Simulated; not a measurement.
Effect of the nuclear size on neutral astatine, [Hg] 6p5. Calculated with a radial shooting solver on a logarithmic mesh with Libxc functionals: Dirac Kohn-Sham, relativistic LDA (MacDonald-Vosko exchange, VWN5 correlation), spin-unpolarised, spherical densities, finite nucleus; open shells fill j = l - 1/2 first; Fermi nuclear charge, rms radius 5.5391 fm. The rms radius is varied about that value; shifts are against it.

rms radius (fm),total energy shift (eV),density at nucleus (e/bohr^3),1s1/2 shift (meV),2s1/2 shift (meV),6s1/2 shift (meV),6p1/2 shift (meV),6p3/2 shift (meV),7s1/2 (empty) shift (meV)
4.9298,-36.0,3.641e+06,-14100,-2210,-4.13,0.166,0.318,-0.336
5.1846,-21.2,3.555e+06,-8320,-1300,-2.44,0.098,0.188,-0.198
5.5391,0,3.446e+06,0.000,0.000,0.000,0.000,0.000,0.000
5.9878,27.9,3.322e+06,11000,1710,3.20,-0.129,-0.247,0.260
6.3146,48.9,3.24e+06,19200,3010,5.62,-0.225,-0.433,0.457

Slopes of the eigenvalues against <r^2> in GHz/fm^2, as finite differences over the two radii next to the reference (eigenvalue slopes, not the field-shift constants of lines): 1s1/2 519000, 2s1/2 81300, 6s1/2 152, 6p1/2 -6.10, 6p3/2 -11.7, 7s1/2 (empty) 12.4.

Timing: 5 timed runs behind this took 0.17 s of wall time each, on one thread (processor not recorded).
